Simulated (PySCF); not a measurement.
Cf⁹⁶⁺ (californium, charge +96) across methods

1s2, closed-shell 1S. All numbers are calculated (PySCF 2.14, the spin-free X2C one-electron Hamiltonian (Gaussian nucleus), in an even-tempered Gaussian basis (16 s from 380 bohr⁻², ratio 2.2; 7 p from 570 bohr⁻², ratio 2.4; 4 d from 1700 bohr⁻², ratio 2.4; 3 f from 2600 bohr⁻², ratio 2.4; 3 g from 3900 bohr⁻², ratio 2.4)).

| method | E (hartree) | mean ε 1s (eV) | Σ⟨r²⟩ (bohr²) | ⟨S²⟩ |
| --- | --- | --- | --- | --- |
| UHF | -11192.11717 | -151096.6 | 0.0003767 | 0.000 |
| PBEsol | -11190.64 | -150221.9 | 0.0003772 | 0.000 |
| LDA | -11182.40 | -150134.2 | 0.0003776 | 0.000 |
| PBE0 | -11194.55 | -150485.3 | 0.0003769 | 0.000 |
| M06-2X | -11196.53 | -150710.7 | 0.0003768 | 0.000 |
| r2SCAN | -11194.68 | -150363.5 | 0.0003768 | 0.000 |

(1) Estimate the same row for PBE.

## Answers

(1) E (hartree) = -11195.36; mean ε 1s (eV) = -150281.3; Σ⟨r²⟩ (bohr²) = 0.0003770; ⟨S²⟩ = 0.000.
